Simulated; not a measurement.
Task: The mean radii <r> (bohr) of the occupied orbitals of an atom or ion are listed with their occupations. All-electron calculation, Dirac Kohn-Sham, Slater X-alpha with alpha = 0.861, spin-unpolarised, spherical densities, finite nucleus; Fermi nuclear charge, rms radius of each element as measured or else 0.836 A^(1/3) + 0.57 fm. Program: a radial shooting solver on a logarithmic mesh with Libxc functionals.

orbital  occ.      <r>
1s1/2       2  0.01260
2s1/2       2  0.05194
2p1/2       2  0.04166
2p3/2       4  0.05258
3s1/2       2   0.1353
3p1/2       2   0.1264
3p3/2       4   0.1459
3d3/2       4   0.1252
3d5/2       6   0.1309
4s1/2       2   0.2894
4p1/2       2   0.2859
4p3/2       4   0.3212
4d3/2       4   0.3133
4d5/2       6   0.3232
4f5/2       6   0.3021
4f7/2       8   0.3066

Name the element and its charge. Open shells, if any, fill j = l - 1/2 first.

Result: Z = 97, berkelium, charge +37: Bk37+ in [Kr] 4d10 4f14. The 1s radius gives Z: for a bare nucleus <r> = (2 gamma + 1)/(2Z) with gamma = sqrt(1 - (Z/c)^2), 0.01244 bohr for Z = 97, and screening makes it slightly larger (0.01260 here). The occupations add up to 60, and the charge is Z minus that.

The run behind this took 0.15 s on one thread (processor not recorded).
